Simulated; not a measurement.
Cf III, configuration [Rn] 5f9 7p1 (not the ground configuration). All-electron calculation, non-relativistic Kohn-Sham, SCAN, spin-polarised, spherical densities, point nucleus; open shells are filled with parallel spins first (spin-orbit coupling, left out, can overturn this in heavy ions); meta-GGA in the generalised Kohn-Sham scheme; relativity is left out, which matters for an element this heavy. Program: a radial shooting solver on a logarithmic mesh with Libxc functionals.

Radial electron density D(r) = 4 pi r^2 rho(r):

| r (bohr) | D(r) (e/bohr) | spin D(r) |
|---|---|---|
| 0.0006029 | 2.763 | -0.00000742 |
| 0.0008303 | 5.012 | -0.0000134 |
| 0.001153 | 9.067 | -0.0000242 |
| 0.001587 | 15.79 | -0.0000420 |
| 0.002186 | 26.64 | -0.0000700 |
| 0.003034 | 43.50 | -0.000111 |
| 0.004179 | 66.01 | -0.000160 |
| 0.005754 | 92.30 | -0.000199 |
| 0.007925 | 115.8 | -0.000180 |
| 0.011 | 127.4 | -0.0000239 |
| 0.01515 | 123.4 | 0.000299 |
| 0.02086 | 119.3 | 0.000616 |
| 0.02896 | 140.6 | 0.000443 |
| 0.03988 | 176.9 | 0.000428 |
| 0.05493 | 179.7 | 0.0109 |
| 0.07564 | 159.3 | 0.0828 |
| 0.105 | 177.2 | 0.372 |
| 0.1446 | 165.6 | 1.03 |
| 0.1991 | 123.8 | 1.63 |
| 0.2764 | 138.8 | 0.979 |
| 0.3807 | 88.15 | -0.0337 |
| 0.5243 | 46.66 | 1.98 |
| 0.722 | 46.26 | 5.47 |
| 1.002 | 24.30 | 5.15 |
| 1.38 | 12.81 | 2.55 |
| 1.901 | 6.033 | 0.558 |
| 2.639 | 1.345 | 0.152 |
| 3.634 | 0.4154 | 0.327 |
| 5.004 | 0.2361 | 0.234 |
| 6.891 | 0.04265 | 0.0426 |
| 9.566 | 0.001357 | 0.00136 |

D(r) has 5 maxima, at r = 0.0116, 0.0476, 0.118, 0.274, 0.645 bohr, and minima at 0.0196, 0.0781, 0.204, 0.537 bohr, inside which lie 1.90, 11.45, 31.19, 62.27 electrons.

The run behind this needed 0.29 s of wall time on one thread (processor not recorded).
